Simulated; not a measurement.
Values are calculated unless marked as measured or tabulated.
All-electron atom: the lutetium ion Lu3+ in [Xe] 4f13.75 5d0.25 (fractional occupations, a model configuration). Code: a radial shooting solver on a logarithmic mesh with Libxc functionals. Model: scalar-relativistic Kohn-Sham, PBEsol, spin-unpolarised, spherical densities, point nucleus.

X-ray form factor f0, the Fourier transform of the density (f0(0) = 68):

sin(theta)/lambda (1/angstrom)  f0 (electrons)
0.05                                    67.409
0.1                                     65.724
0.15                                    63.173
0.2                                     60.054
0.25                                    56.657
0.3                                     53.218
0.4                                     46.783
0.5                                     41.278
0.6                                     36.650
0.8                                     29.330
1                                       23.973
1.25                                    19.499
1.5                                     16.727
2                                       13.215

Run time: the run behind this took 0.16 s of wall time on one thread (processor not recorded).
